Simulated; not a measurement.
Reactions of `B[C](F)(Cl)[GeH3]`.

Gas-phase electronic energies from the program, PBE0-D4/def2-TZVP geometries. CCSD(T)/CBS adds triple-zeta CCSD(T) − MP2 to the extrapolated MP2 energy (def2 sets, frozen cores). This one scheme is used for every species. Functionals use def2-TZVPP. B3LYP here is the variant with VWN-RPA as its local correlation; programs differ in this. For As, Ge outer-core shells are correlated without core-valence functions, which leaves a few kJ/mol of doubt a bond. Scalar relativity is left out up to krypton. One conformer a species, not always the lowest. Close contacts that the SMILES don't draw, and that count in the energies: Cl···B 2.11 Å in `B[C](F)(Cl)[GeH3]`; Cl···B 2.08 Å in `BC(C)(F)Cl`; Cl···B 2.15 Å in `BC(F)Cl`; Cl···B 2.13 Å in `BC(C)Cl`.

| reaction | B3LYP-D4 (kJ/mol) |
| --- | --- |
| `B[C](F)(Cl)[GeH3]` + `CS[SiH](F)Cl` → `F[SiH](Cl)[S][GeH3]` + `BC(C)(F)Cl` | -109 |
| `B[C](F)(Cl)[GeH3]` + `NC#CO` → `NC#C[O][GeH3]` + `BC(F)Cl` | -56 |
| `B[C](F)(Cl)[GeH3]` + `CC(C)Cl` → `BC(C)Cl` + `C[C](F)(Cl)[GeH3]` | -4 |
| `B[C](F)(Cl)[GeH3]` + `O[AsH2]` → `O[AsH][GeH3]` + `BC(F)Cl` | -60 |
| `B[C](F)(Cl)[GeH3]` + `[CH3][AlH][SH]` → `[CH3][AlH][S][GeH3]` + `BC(F)Cl` | -72 |
| `B[C](F)(Cl)[GeH3]` + `[NH2][GeH3]` → `[GeH3][NH][GeH3]` + `BC(F)Cl` | -28 |
| `B[C](F)(Cl)[GeH3]` + `CSS` → `CS[S][GeH3]` + `BC(F)Cl` | -72 |
| `B[C](F)(Cl)[GeH3]` + `C=N` → `C=[N][GeH3]` + `BC(F)Cl` | -22 |
| `B[C](F)(Cl)[GeH3]` + `[OH][GeH]([OH])[OH]` → `[OH][GeH]([OH])[GeH3]` + `BC(O)(F)Cl` | 72 |
| `B[C](F)(Cl)[GeH3]` + `NCCO` → `NC[CH2][GeH3]` + `BC(O)(F)Cl` | -7 |

Give the CCSD(T)/CBS values in the same order. (An estimate is asked.)

The program gave: -109, -51, -6, -52, -70, -28, -68, -17, 83, -12 kJ/mol.

Largest T1 diagnostic: 0.013, for `B[C](F)(Cl)[GeH3]`.

Wall-clock times of runs on species here (5 to 13 atoms): PBE0-D4/def2-TZVPP single point (25 runs), 0.8 to 7.5 s each; PBE0-D4/def2-TZVP vibrational analysis (20 runs), 11 s to 4.9 min each. They ran on 2 to 4 threads of various AMD EPYC, Arm Neoverse and Intel Xeon processors (where recorded). Some hosts were shared with other jobs. The program was a development build.
